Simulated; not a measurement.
All-electron atom: Pu in [Rn] 5f6 7s2. Calculated with a radial shooting solver on a logarithmic mesh with Libxc functionals: scalar-relativistic Kohn-Sham, PBEsol, spin-polarised, spherical densities, finite nucleus; open shells are filled with parallel spins first (spin-orbit coupling, left out, can overturn this in heavy ions); Fermi nuclear charge, rms radius 5.8948 fm.

X-ray form factor f0, the Fourier transform of the density (f0(0) = 94):

sin(theta)/lambda (1/angstrom)  f0 (electrons)
0.05                                    92.336
0.1                                     88.467
0.15                                    83.913
0.2                                     79.249
0.25                                    74.672
0.3                                     70.344
0.4                                     62.764
0.5                                     56.533
0.6                                     51.286
0.8                                     42.826
1                                       36.381
1.25                                    30.162
1.5                                     25.185
2                                       18.205

Cost: the calculation behind this took 0.48 s (wall time) on one thread (processor not recorded).
